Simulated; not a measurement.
Total energies of C$_{2}$H$_{2}$BrN, SMILES `NC#CBr`.

```
atom   x (Å)   y (Å)   z (Å)
  N1   0.432  -1.051  -0.470
  C2  -0.068   0.120  -0.042
  C3  -0.532   1.181   0.283
 Br4  -1.222   2.758   0.763
  H5  -0.046  -1.871  -0.127
  H6   1.435  -1.138  -0.407
```

Charge 0, multiplicity 1. Correlated methods include outer-core shells of Br, which these sets cover unevenly. Scalar relativity is left out up to krypton. The geometry is a stationary point of PBE0-D4/def2-TZVP. It is one conformer, not always the lowest. Basis def2-TZVPP.

RPA on PBE orbitals: Hartree–Fock energy of these orbitals -2703.68577 Eh, correlation -1.19374 Eh (frozen core).

| functional | kind | energy without D4 (Eh) | D4 term (kJ/mol) |
| --- | --- | --- | --- |
| LDA (SPW92) | LDA | -2701.57988 | – |
| PBE | GGA | -2705.74200 | -10.2 |
| BLYP | GGA | -2706.27497 | -22.8 |
| r2SCAN | meta-GGA | -2706.19372 | -2.5 |
| PBE0 | global hybrid, 25 % exact exchange | -2705.83308 | -8.6 |
| B3LYP | global hybrid, 20 % | -2706.31817 | -16.6 |
| r2SCANh | meta-GGA hybrid, 10 % | -2706.18514 | -2.6 |
| HSE06 (plane-wave form) | screened hybrid | -2705.83065 | -8.0 |
| BHLYP | global hybrid, 50 % | -2706.19619 | -12.6 |
| CAM-B3LYP | range-separated hybrid | -2706.34584 | -8.7 |
| ωB97X-V | range-separated hybrid GGA with VV10 | -2706.00718 | – |
| ωB97M-V | range-separated hybrid meta-GGA with VV10 | -2706.09680 | – |
| B2PLYP | double hybrid | -2705.79731 | – |
| PBE-QIDH | double hybrid | -2705.49974 | – |

(1) Give the same for revPBE, B97M-V, r2SCAN0, LC-ωPBE. (An estimate is asked.)

B3LYP takes the VWN-RPA correlation (the form of Gaussian; ORCA's B3LYP/G). HSE06 is the plane-wave form, built on full-range PBE exchange. The double hybrids freeze the cores in their second-order part.

Results:

(1) Computed: 
| functional | kind | energy without D4 (Eh) | D4 term (kJ/mol) |
| --- | --- | --- | --- |
| revPBE | GGA | -2706.03418 | -32.3 |
| B97M-V | meta-GGA with VV10 | -2705.81529 | – |
| r2SCAN0 | meta-GGA hybrid, 25 % | -2706.17329 | -2.9 |
| LC-ωPBE | long-range corrected hybrid | -2705.83573 | – |

LC-ωPBE has ω = 0.4 bohr⁻¹.

Wall-clock times of runs on this molecule (6 atoms): LC-wPBE/def2-TZVPP single point, 1.9 s; PBE0-D4/def2-TZVPP single point, 2.6 s; B97M-V/def2-TZVPP single point, 4.4 s; wB97M-V/def2-TZVPP single point, 8.5 s; PBE0-D4/def2-TZVP relaxation, 16 s; PBE0-D4/def2-TZVP vibrational analysis, 46 s. They ran on 4 threads (processor not recorded). The program was a development build.
